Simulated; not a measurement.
Values are calculated unless marked as measured or tabulated.
The iodine ion I4+, configuration [Kr] 4d10 5s2 5p1.

Level of theory: Dirac Kohn-Sham, PBE, spin-unpolarised, spherical densities, finite nucleus; open shells fill j = l - 1/2 first; Fermi nuclear charge, rms radius 4.75 fm (a radial shooting solver on a logarithmic mesh with Libxc functionals).

Energy parts (hartree):
part                        energy
total                  -7115.16028
kinetic                 7541.54306
electron-nucleus      -17211.17925
Hartree                 2734.70280
exchange-correlation    -180.22688

Orbitals (lengths in bohr, moments of r in powers of bohr; r(90%) holds 90 % of the orbital's charge):
orbital  occ.  eigenvalue (hartree)  r(90%)   <1/r>      <r>  small-component weight
1s1/2       2             -1212.882  0.0490   56.84  0.02722                3.81e-02
2s1/2       2             -188.7476   0.181   13.26   0.1167                8.15e-03
2p1/2       2             -177.2014   0.162   13.25  0.09846                8.18e-03
2p3/2       4             -166.2225   0.169   12.22   0.1041                7.76e-03
3s1/2       2             -39.42605   0.461   4.731   0.3137                2.41e-03
3p1/2       2             -34.65091   0.457   4.641   0.3040                2.36e-03
3p3/2       4             -32.58453   0.473   4.387   0.3155                2.24e-03
3d3/2       4             -24.17057   0.450   4.241   0.2864                2.12e-03
3d5/2       6             -23.73602   0.455   4.176   0.2901                2.09e-03
4s1/2       2              -8.27965    1.07   1.902   0.7393                6.91e-04
4p1/2       2              -6.61174    1.13   1.792   0.7716                6.29e-04
4p3/2       4              -6.20828    1.17   1.711   0.7994                5.93e-04
4d3/2       4              -3.52183    1.38   1.464   0.9062                4.55e-04
4d5/2       6              -3.45798    1.39   1.444   0.9169                4.45e-04
5s1/2       2              -2.10739    2.55  0.7354    1.786                1.46e-04
5p1/2       1              -1.67785    2.86  0.6531    1.992                1.19e-04
5p3/2       0              -1.61867    2.95  0.6303    2.055                1.13e-04

The highest occupied level is 5p1/2 at -45.657 eV. Summed over all electrons, <r^2> = 28.80 bohr^2, which gives a Langevin (diamagnetic) susceptibility term of -22.8 x 10^-6 cm^3/mol. For comparison, the ionisation energy in NIST's Atomic Spectra Database is 51.52 eV (measured). In exact Kohn-Sham theory the highest level is minus the ionisation energy, but local and semilocal functionals leave it too shallow, through self-interaction and a potential that decays too fast; potentials with the right tail come closer. The density falls to 0.001 e/bohr^3 at r = 3.37 bohr.

Beside tabulated values, note that spin-unpolarised runs miss the spin-polarisation part of the exchange energy of open shells.

The calculation behind this took 0.16 s of wall time on one thread (processor not recorded).
